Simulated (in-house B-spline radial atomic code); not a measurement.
**Removing one electron from Pu XXXIII (Pu32+)**

Closed shell [Kr] 4d10 4f14 5s2. Computed with an all-electron radial atomic-structure program (B-spline basis): Koopmans values of Dirac-Hartree-Fock plus a diagonal self-energy, in second order or with its direct term screened (direct RPA, with the hole-particle interaction, or full time-dependent Hartree-Fock), linearised in energy; no-pair Dirac-Coulomb Hamiltonian, finite nucleus. Shifts add to the Koopmans value (the ΔSCF shift is orbital relaxation alone); the final value takes TDHF screening with Breit and QED.

Command:
```bash
python run_mb.py task.json out
```
Settings (nuclear radius in fm, box in bohr, cutoff in hartree):
```
basis_form          2
Z                   94
core_configuration  [Kr] 4d10 4f14 5s2
rms_radius          5.8948
mass_number         244
speed_of_light      137.036
box_radius          3.424
lmax                7
intervals           57
virtual_cutoff      35344.0
```

Time taken, with all properties: 77 s on 1 thread of Intel(R) Xeon(R) 6975P-C (shared host).

Energies in eV:

```tsv
subshell	Koopmans	ΔSCF shift	second order	direct RPA	hole-particle	TDHF	Breit + QED	final
5s1/2	1168.19	-0.500	?	?	?	?	?	?
```

Q: What does the self-energy do to 5s1/2?

A: It shifts the removal energy by 3.309 eV in second order, 2.546 with direct RPA, 2.754 with the hole-particle term and 2.847 with TDHF screening (quasi-particle weight 0.995); Breit and QED add -2.135 eV. The final value is 1168.90 eV, against 1180 ± 60 eV (NIST, tabulated theory).
